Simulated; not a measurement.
## Worked example: the step energy

An elementary step of CH$_{3}$ClF$_{3}$Si, doublet (CF₃ ([F][C]([F])[F]) + SiH₃Cl ([SiH3][Cl]) → CHF₃ ([F][CH]([F])[F]) + SiH₂Cl ([SiH2][Cl]); H–Si broken or loosened, H–C formed or tightened). “Start” and “end” are the PBE0-D4/def2-TZVP structures reached by relaxing down either side of its saddle point, with the molecules still in contact.

Program: an electronic-structure code. Basis: def2-TZVPP and def2-QZVPP. Cores are frozen in the correlated methods; orbitals are unrestricted.

Energies in eV:

| quantity | end | start |
| --- | --- | --- |
| Hartree–Fock, triple zeta (X = 3) | -29566.59470 | -29566.03144 |
| Hartree–Fock, quadruple zeta (X = 4) | -29567.58666 | -29567.03326 |
| MP2 correlation, X = 3 | -32.72596 | -32.47699 |
| MP2 correlation, X = 4 | -35.76981 | -35.51617 |
| CCSD(T) correlation, X = 3 | -34.94146 | -34.73826 |

Q: Work out the step energy at the basis limit: extrapolate Hartree–Fock as E(X) = E∞ + A exp(−7.88 √X) and the MP2 correlation as E(X) = E∞ + B X^−2.97 (the exponents that Neese and Valeev fitted for def2-TZVPP and QZVPP), then add CCSD(T) − MP2 in triple zeta.

A: Each step is linear, so take the differences first (end − start): Hartree–Fock -0.56326 (X = 3) and -0.55340 (X = 4); MP2 correlation -0.24897 and -0.25364; CCSD(T) correlation -0.20320.
Two points give E∞ = E(4) + w [E(4) − E(3)], with w = 1/(exp(7.88 (2 − √3)) − 1) = 0.1377 for Hartree–Fock and w = 1/((4/3)^2.97 − 1) = 0.7407 for the correlation.
Hartree–Fock: -0.55340 + 0.1377 × 0.00986 = -0.5520 eV.
MP2 correlation: -0.25364 + 0.7407 × (-0.00467) = -0.2571 eV.
CCSD(T) − MP2: -0.20320 − (-0.24897) = 0.0458 eV.
Sum: -0.5520 + (-0.2571) + 0.0458 = -0.7633 eV, or -17.60 kcal/mol. Plain CCSD(T) in triple zeta gives -0.7665 eV, so the larger basis shifts the result by 0.0032 eV.

No T1 diagnostic of these runs exceeds 0.015. ⟨S²⟩ of the unrestricted Hartree–Fock references: 0.75 to 0.77 (a pure state has 0.75).

Radical steps of this kind take place in plasma deposition and etching.

Labels in which every atom is bracketed show which atoms are joined, not bond orders.

For scale, one of the runs: CCSD(T)/def2-TZVPP, 250 basis functions (an equivalent command: `dft run in.yaml --threads 2 --backend cuda`). The run took 12 s on 2 CPU threads and a share of one NVIDIA H100 (shared host), with 0.88 GiB of host memory at its peak.
